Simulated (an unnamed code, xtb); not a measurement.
**C5H7PS: 8 structures ranked**

8 gas-phase structures of C5H7PS, from a drawn sample of its isomers (lower ones may exist). Each was relaxed with GFN2-xTB:

A. `CCC1=CP=CS1`, a singlet
B. `S=[PH]1C=CCC=C1`, a singlet
C. `CC1=C(C)SC=P1`, a singlet
D. `CPc1ccsc1`, a singlet
E. `CCC1=PC=CS1`, a singlet
F. `CC1=CP=C(C)S1`, a singlet
G. `CC1=CC=C[P@@H]1=S`, a singlet
H. `CC1=C[P@H](=S)C=C1`, a singlet

Task: Which do you expect lowest at r2SCAN-D4/def2-SVP, and how would the others follow?

Result: Calculated order at r2SCAN-D4/def2-SVP: F (0.0), C (2.9), A (11.8), E (14.0), D (37.7), G (51.7), H (54.6), B (58.1) kJ/mol. Less than 1 kcal/mol parts F and C; A and E; G and H; H and B, so the order within those pairs means little.

Energies above the lowest of each column, in kJ/mol; the last columns are at B3LYP-D3(BJ)/def2-SVP geometries and were run for some of them only (a dash: not run or not comparable):

```json
{"structure": "F", "GFN2-xTB": "15.8", "HF/STO-3G": "0.0", "r2SCAN-D4/def2-SVP": "0.0", "B3LYP-D3(BJ)/def2-SVP": "0.0", "CCSD(T)/def2-SVP + ΔMP2/def2-TZVPP": "0.0"}
{"structure": "C", "GFN2-xTB": "14.9", "HF/STO-3G": "6.6", "r2SCAN-D4/def2-SVP": "2.9", "B3LYP-D3(BJ)/def2-SVP": "2.5", "CCSD(T)/def2-SVP + ΔMP2/def2-TZVPP": "0.1"}
{"structure": "A", "GFN2-xTB": "24.4", "HF/STO-3G": "8.5", "r2SCAN-D4/def2-SVP": "11.8", "B3LYP-D3(BJ)/def2-SVP": "9.0", "CCSD(T)/def2-SVP + ΔMP2/def2-TZVPP": "4.8"}
{"structure": "E", "GFN2-xTB": "28.9", "HF/STO-3G": "14.1", "r2SCAN-D4/def2-SVP": "14.0", "B3LYP-D3(BJ)/def2-SVP": "11.0", "CCSD(T)/def2-SVP + ΔMP2/def2-TZVPP": "8.4"}
{"structure": "D", "GFN2-xTB": "28.6", "HF/STO-3G": "6.2", "r2SCAN-D4/def2-SVP": "37.7", "B3LYP-D3(BJ)/def2-SVP": "28.5", "CCSD(T)/def2-SVP + ΔMP2/def2-TZVPP": "–"}
{"structure": "G", "GFN2-xTB": "2.4", "HF/STO-3G": "293.1", "r2SCAN-D4/def2-SVP": "51.7", "B3LYP-D3(BJ)/def2-SVP": "–", "CCSD(T)/def2-SVP + ΔMP2/def2-TZVPP": "–"}
{"structure": "H", "GFN2-xTB": "0.0", "HF/STO-3G": "292.4", "r2SCAN-D4/def2-SVP": "54.6", "B3LYP-D3(BJ)/def2-SVP": "–", "CCSD(T)/def2-SVP + ΔMP2/def2-TZVPP": "–"}
{"structure": "B", "GFN2-xTB": "17.2", "HF/STO-3G": "309.2", "r2SCAN-D4/def2-SVP": "58.1", "B3LYP-D3(BJ)/def2-SVP": "–", "CCSD(T)/def2-SVP + ΔMP2/def2-TZVPP": "–"}
```

CCSD(T)/def2-SVP + ΔMP2/def2-TZVPP puts F lowest of those it was run on, with C within 1 kcal/mol; GFN2-xTB picks H. Some further structures that were screened fall inside this span and aren't listed. Flexible structures stand in one conformer each, not always the lowest. Frequencies (GFN2-xTB) were run for A, C, E, F alone. ΔMP2 is the change of the MP2 energy from the smaller to the larger basis.

Over these structures GFN2-xTB departs from r2SCAN-D4/def2-SVP by 26.9 kJ/mol on average once a common shift is removed. The r2SCAN-D4/def2-SVP energy: about 2.1 s on a shared host (unnamed code).

Hardware used for the timed runs behind this: 4 threads of Arm Neoverse V1. The machines were shared, and the unnamed code was a development build.
